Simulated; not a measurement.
AlH$_{4}$NOSi (`O[SiH]1[NH][AlH]1`). The species carries charge 0 and has multiplicity 1.

```xyz
8

O    -0.248    1.799    0.791
Si   -0.322    0.158    0.604
N    -0.114   -0.427   -1.020
Al    1.341   -1.158   -0.279
H    -0.955    2.193    1.304
H    -1.584   -0.255    1.293
H    -0.663   -0.288   -1.857
H     2.546   -2.020   -0.836
```

Question: List the harmonic frequencies (cm⁻¹, unscaled) at PBE0-D4/def2-TZVP. (Estimate.)

Answer: the program gave: 159, 204, 284, 404, 431, 489, 623, 652, 710, 784, 849, 895, 949, 968, 1929, 2145, 3582, 3915.

Question: Is this a minimum?

Answer: Yes, all 18 modes are real.

Question: Give the ideal-gas thermochemistry at 298.15 K and 1 bar (rigid rotor, harmonic oscillator; point group C1, symmetry number 1).

Answer: Zero-point energy 119.5 kJ/mol; H(298) − E = 137.6 kJ/mol; entropy 316.0 J/(mol·K), of which translation 164.9, rotation 107.3, vibration 43.9; G(298) − E = 43.4 kJ/mol.

Question: And at 400, 500, 600, 800 and 1000 K?

Answer: 
```
T (K)  H − E (kJ/mol)  S (J/mol/K)  G − E (kJ/mol)
  400           148.2        346.6             9.6
  500           160.1        373.1           -26.4
  600           173.0        396.5           -64.9
  800           200.8        436.4          -148.4
 1000           230.5        469.6          -239.1
```

Question: Rotational constants (cm⁻¹)?

Answer: 0.4042, 0.0964, 0.08988.

Wall times of runs on this molecule (8 atoms): PBE0-D4/def2-TZVP relaxation, 25 s; PBE0-D4/def2-TZVP vibrational analysis, 89 s. They ran on 2 threads of Arm Neoverse V2. The hosts were shared, so the times are rough. The program was a development build.
